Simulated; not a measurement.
Reactions of C2H4AlBrO (`O=[C]([AlH2])CBr`).

Calculated with an electronic-structure code (gas phase, PBE0-D4/def2-TZVP geometries, no zero-point term in ΔE). CCSD(T)/CBS is the MP2 limit (def2-TZVPP, def2-QZVPP) plus CCSD(T) − MP2 in def2-TZVPP, frozen cores. This one scheme is used for every species, atoms too. For atomizations the MP2-based limit and the directly extrapolated one differ by several kJ/mol either way, and by 10 to 25 for some Ge, Se and Sn compounds, so smaller differences from it don't rank the levels. DFT in def2-TZVPP. Open shells (•) are unrestricted, without spin–orbit coupling. Spin–orbit coupling would lower the free atoms: a little for Al, C, O; clearly for Br. For Br outer-core shells are correlated without core-valence functions, so the limit isn't a true one: a few kJ/mol of doubt a bond, and 10 to 20 or more in all where bonds break to atoms. Scalar relativity is left out up to krypton. One conformer a species, not always the lowest. Close contacts that the SMILES don't draw, and that count in the energies: Br···Al 2.71 Å in `O=[C]([AlH2])CBr`.

| reaction | CCSD/CBS(def2) (kJ/mol) | PBE-D4 (kJ/mol) | ωB97X-V (kJ/mol) | CCSD(T)/CBS(def2) (kJ/mol) |
| --- | --- | --- | --- | --- |
| `O=[C]([AlH2])CBr` + `C=C(N)[SiH3]` → `C=C([SiH3])[NH][AlH2]` + `O=CCBr` | -88 | -74 | -85 | -85 |
| `O=[C]([AlH2])CBr` + H₂ → `O=CCBr` + `[AlH3]` | -7 | 10 | -6 | 2 |
| `O=[C]([AlH2])CBr` + `NC(O)=S` → `NC(=S)[O][AlH2]` + `O=CCBr` | -98 | -77 | -92 | -93 |
| `O=[C]([AlH2])CBr` → Al• + Br• + 2 C• + 4 H• + O• | 3062 | 3213 | 3128 | 3127 |
| `O=[C]([AlH2])CBr` + `N=C(N)O` → `N=C(O)[NH][AlH2]` + `O=CCBr` | -99 | -81 | -94 | -94 |
| `O=[C]([AlH2])CBr` + `[SiH3]Cl` → `[AlH2][SiH2]Cl` + `O=CCBr` | 14 | 12 | 14 | 19 |
| `O=[C]([AlH2])CBr` + `O[SiH2]S` → `[AlH2][O][SiH2]S` + `O=CCBr` | -154 | -128 | -149 | -147 |
| `O=[C]([AlH2])CBr` + `O[SiH3]` → `O=[C]([AlH2])O[SiH3]` + `CBr` | -20 | -24 | -31 | -18 |
| `O=[C]([AlH2])CBr` + SiH₄ → `O=C([SiH3])CBr` + `[AlH3]` | 35 | 41 | 35 | 37 |
| `O=[C]([AlH2])CBr` + `OC[SiH](F)F` → `F[SiH](F)C[O][AlH2]` + `O=CCBr` | -131 | -111 | -128 | -125 |

Largest T1 diagnostic: 0.018, for Al•.

Wall-clock times of runs on species here (2 to 13 atoms): PBE-D4/def2-TZVPP single point (21 runs), 0.1 to 3.9 s each on 2 to 4 threads; PBE0-D4/def2-TZVPP single point (21 runs), 0.05 to 4.7 s each on 2 to 4 threads; CCSD(T)/def2-QZVPP single point (4 runs), 0.15 to 24 s each on 2 threads; MP2/def2-QZVPP single point (17 runs), 4.3 to 32 s each on 2 to 4 threads; CCSD(T)/def2-TZVPP single point (21 runs), 0.1 s to 5.3 min each on 2 to 4 threads; PBE0-D4/def2-TZVP vibrational analysis (15 runs), 0.15 s to 3.3 min each on 2 to 4 threads. They ran on various AMD EPYC, Arm Neoverse and Intel Xeon processors (where recorded). Some hosts were shared, so the times are rough. The program was a development build.
